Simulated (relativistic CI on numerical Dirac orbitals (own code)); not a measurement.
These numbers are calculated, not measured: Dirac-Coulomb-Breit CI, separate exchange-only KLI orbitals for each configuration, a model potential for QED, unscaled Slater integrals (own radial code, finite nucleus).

The strongest absorption lines from the ground level of an ion, among the configurations computed and to levels below about 41100 eV (vacuum wavelength in nm, gf): 0.03797 (0.21), 0.04724 (0.12), 0.04725 (0.14), 0.04778 (0.89), 0.05110 (0.11), 0.05131 (0.38), 0.16742 (0.34), 0.16748 (0.65).

(1) Which ion is it?
A. No XCVI
B. No C
C. Og CXIV
D. No XCVIII

Answers

(1) D. No XCVIII has 5 electrons and the ground level 2s2 2p 2P°_1/2; the strongest line goes to 2s2 3d 2D_3/2. The pattern of lines fixes the number of electrons, and along that sequence the line energies rise steadily with the charge (about as its square where n changes within one kind of shell, about linearly where n is kept but much faster in heavy ions where fine structure, which grows about as Z⁴, sets the gap, and irregularly where shells cross), which fixes Z. Configurations outside the model, such as inner-shell arrays, can give stronger lines. At this charge energies of transitions that change n are usually good to better than 1 %, and those within a shell (Δn = 0) to a few per cent.

LS names give the leading component of a level, which can be under half, so a name can repeat, a term be missing and a line seem to break the LS rules.

The run behind this took 0.42 s (wall time) on one thread (processor not recorded).
